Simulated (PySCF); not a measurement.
Isomers of C8H9N, mass 119.073 u with the commonest isotopes. Method: PBE0/def2-SVPD in PySCF (dipole) on a GFN2-xTB geometry, gas phase. One conformer each, none proved a minimum here; rigid rotors.

Question: Order these by radius of gyration √(Σ m r²/M), largest first.
A. `[H]\[N:9]=[CH:8]/[CH:7]=[CH:6]\[CH:5]=[C:3](/[C:2]#[CH:1])[CH3:4]` with C3–C5–C6–C7 180°, C6–C7–C8–N9 180°
B. `[C@]12(C#N)[C@H](C)[C@H]3[C@H]([C@H]31)C2`
C. `[H]/[N:1]=[CH:2]\[C:3]1=[CH:4][CH:5]=[CH:6][CH2:7][CH:8]=[CH:9]1` with N1–C2–C3–C4 -174°, C3–C4–C5–C6 -34°, C5–C6–C7–C8 71°, C6–C7–C8–C9 -72°, C2–C3–C9–C8 -150°
D. `[CH2:1]=[CH:2]/[CH:3]=[C:4](/[C:5]#[N:6])[C:7](=[CH2:8])[CH3:9]` with C1–C2–C3–C4 -174°, C3–C4–C7–C8 48°

Answer: A (2.669 Å), D (2.285 Å), C (2.102 Å), B (1.908 Å).

Question: Order these by dipole moment, largest first.
A. `[cH:1]1[cH:2][cH:3][c:4]([CH:5]2[CH2:6][CH2:7]2)[n:8][cH:9]1` with C3–C4–C5–C6 146°
B. `[H]\[N:9]=[CH:8]/[CH:7]=[CH:6]\[CH:5]=[C:3](/[C:2]#[CH:1])[CH3:4]` with C3–C5–C6–C7 180°, C6–C7–C8–N9 180°
C. `[CH2:1]=[CH:2]/[CH:3]=[C:4](/[C:5]#[N:6])[C:7](=[CH2:8])[CH3:9]` with C1–C2–C3–C4 -174°, C3–C4–C7–C8 48°
D. `[H]/[N:1]=[CH:2]\[C:3]1=[CH:4][CH:5]=[CH:6][CH2:7][CH:8]=[CH:9]1` with N1–C2–C3–C4 -174°, C3–C4–C5–C6 -34°, C5–C6–C7–C8 71°, C6–C7–C8–C9 -72°, C2–C3–C9–C8 -150°

Answer: C (4.33 D), D (3.47 D), B (3.06 D), A (1.59 D).

Question: Order these by rotational constant A, smallest first.
A. `[H]\[N:9]=[CH:8]/[CH:7]=[CH:6]\[CH:5]=[C:3](/[C:2]#[CH:1])[CH3:4]` with C3–C5–C6–C7 180°, C6–C7–C8–N9 180°
B. `[CH2:1]=[CH:2]/[CH:3]=[C:4](/[C:5]#[N:6])[C:7](=[CH2:8])[CH3:9]` with C1–C2–C3–C4 -174°, C3–C4–C7–C8 48°
C. `[H]/[N:1]=[CH:2]\[C:3]1=[CH:4][CH:5]=[CH:6][CH2:7][CH:8]=[CH:9]1` with N1–C2–C3–C4 -174°, C3–C4–C5–C6 -34°, C5–C6–C7–C8 71°, C6–C7–C8–C9 -72°, C2–C3–C9–C8 -150°
D. `[C@@H]12[C@@H]3[C@H]2[C@H]([C@]3(C#N)C1)C`
E. `[cH:1]1[cH:2][cH:3][c:4]([CH:5]2[CH2:6][CH2:7]2)[n:8][cH:9]1` with C3–C4–C5–C6 146°

Answer: B (2212 MHz), D (2614 MHz), C (3458 MHz), A (3901 MHz), E (4388 MHz).

```csv
SMILES,point group,Ia (u·Å²),Ib (u·Å²),Ic (u·Å²),κ,μa (D),μb (D),μc (D)
C=C/C=C(/C#N)C(=C)C,C1,228.47,419.99,594.80,-0.48,3.28,2.80,0.47
[H]/N=C\C1=CC=CCC=C1,C1,146.14,398.24,507.79,-0.78,3.44,0.17,0.39
C[C@@H]1[C@H]2[C@H]3C[C@]1(C#N)[C@H]32,C1,193.32,280.36,393.29,-0.22,4.36,0.44,0.23
c1ccc(C2CC2)nc1,Cs,115.17,427.93,503.81,-0.89,0.82,1.36,0.01
[H]\N=C/C=C\C=C(\C)C#C,Cs,129.55,720.06,846.51,-0.94,2.92,0.91,0.00
```

Time and hardware: 5 timed runs behind this (TDDFT PBE0/def2-SVPD; inputs of 18 atoms) needed 35 to 86 s of wall time each (median 48 s), on one thread of various Arm Neoverse and Intel Xeon processors. The hosts were shared with other jobs.
